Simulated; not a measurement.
All-electron atom: Fr12+ in [Xe] 4f14 5d7.

Method: scalar-relativistic Kohn-Sham, PBEsol, spin-polarised, spherical densities, finite nucleus; open shells are filled with parallel spins first (spin-orbit coupling, left out, can overturn this in heavy ions); Fermi nuclear charge, rms radius 5.6951 fm; computed with a radial shooting solver on a logarithmic mesh with Libxc functionals.

Energy parts (eV):
| part | energy |
|---|---|
| total | -658529.10 |
| kinetic | 757565.13 |
| electron-nucleus | -1638947.82 |
| Hartree | 234134.90 |
| exchange-correlation | -11281.31 |

Orbitals (lengths in bohr, moments of r in powers of bohr; r(max) is where P^2 peaks; r(90%) holds 90 % of the orbital's charge):
1s up: occ. 1; eigenvalue (eV) -101477.1; <r^2> 0.0003058; <r> 0.01481; r(90%) 0.0273; r(max) 0.008958
1s down: occ. 1; eigenvalue (eV) -101477.1; <r^2> 0.0003058; <r> 0.01481; r(90%) 0.0273; r(max) 0.008958
2s up: occ. 1; eigenvalue (eV) -18730.71; <r^2> 0.004602; <r> 0.06224; r(90%) 0.0970; r(max) 0.05255
2s down: occ. 1; eigenvalue (eV) -18730.16; <r^2> 0.004602; <r> 0.06224; r(90%) 0.0970; r(max) 0.05255
2p up: occ. 3; eigenvalue (eV) -15874.62; <r^2> 0.004006; <r> 0.05719; r(90%) 0.0935; r(max) 0.04427
2p down: occ. 3; eigenvalue (eV) -15874.16; <r^2> 0.004006; <r> 0.05719; r(90%) 0.0935; r(max) 0.04427
3s up: occ. 1; eigenvalue (eV) -4769.471; <r^2> 0.02950; <r> 0.1605; r(90%) 0.236; r(max) 0.1483
3s down: occ. 1; eigenvalue (eV) -4769.213; <r^2> 0.02950; <r> 0.1605; r(90%) 0.236; r(max) 0.1483
3p up: occ. 3; eigenvalue (eV) -3964.060; <r^2> 0.03103; <r> 0.1635; r(90%) 0.245; r(max) 0.1497
3p down: occ. 3; eigenvalue (eV) -3963.782; <r^2> 0.03102; <r> 0.1635; r(90%) 0.245; r(max) 0.1497
3d up: occ. 5; eigenvalue (eV) -3202.687; <r^2> 0.02574; <r> 0.1484; r(90%) 0.230; r(max) 0.1221
3d down: occ. 5; eigenvalue (eV) -3202.266; <r^2> 0.02574; <r> 0.1484; r(90%) 0.230; r(max) 0.1221
4s up: occ. 1; eigenvalue (eV) -1301.985; <r^2> 0.1382; <r> 0.3501; r(90%) 0.501; r(max) 0.3316
4s down: occ. 1; eigenvalue (eV) -1301.464; <r^2> 0.1382; <r> 0.3501; r(90%) 0.501; r(max) 0.3316
4p up: occ. 3; eigenvalue (eV) -1037.919; <r^2> 0.1594; <r> 0.3748; r(90%) 0.542; r(max) 0.3518
4p down: occ. 3; eigenvalue (eV) -1037.418; <r^2> 0.1594; <r> 0.3747; r(90%) 0.542; r(max) 0.3518
4d up: occ. 5; eigenvalue (eV) -751.3389; <r^2> 0.1757; <r> 0.3907; r(90%) 0.579; r(max) 0.3558
4d down: occ. 5; eigenvalue (eV) -750.7507; <r^2> 0.1756; <r> 0.3905; r(90%) 0.579; r(max) 0.3558
4f up: occ. 7; eigenvalue (eV) -440.1676; <r^2> 0.1840; <r> 0.3951; r(90%) 0.617; r(max) 0.3134
4f down: occ. 7; eigenvalue (eV) -439.4932; <r^2> 0.1834; <r> 0.3945; r(90%) 0.616; r(max) 0.3134
5s up: occ. 1; eigenvalue (eV) -411.8851; <r^2> 0.6084; <r> 0.7385; r(90%) 1.04; r(max) 0.6998
5s down: occ. 1; eigenvalue (eV) -409.1784; <r^2> 0.6058; <r> 0.7368; r(90%) 1.04; r(max) 0.6983
5p up: occ. 3; eigenvalue (eV) -331.2430; <r^2> 0.7564; <r> 0.8224; r(90%) 1.17; r(max) 0.7734
5p down: occ. 3; eigenvalue (eV) -328.1407; <r^2> 0.7544; <r> 0.8211; r(90%) 1.16; r(max) 0.7717
5d up: occ. 5; eigenvalue (eV) -239.6852; <r^2> 1.015; <r> 0.9499; r(90%) 1.36; r(max) 0.8768
5d down: occ. 2; eigenvalue (eV) -236.3985; <r^2> 1.018; <r> 0.9505; r(90%) 1.37; r(max) 0.8752

The highest occupied level is 5d down at -236.40 eV. Spin moment in Bohr magnetons: 3. The density falls to 0.001 e/bohr^3 at r = 2.18 bohr. The spin density at the nucleus is -37.75 e/bohr^3 (1s -1.12, 2s -7.55, 3s 0.02, 4s 6.64, 5s -35.74). Summed over all electrons, <r^2> = 18.96 bohr^2, which gives a Langevin (diamagnetic) susceptibility term of -15 x 10^-6 cm^3/mol.

The calculation behind this took 0.25 s on one thread (processor not recorded).
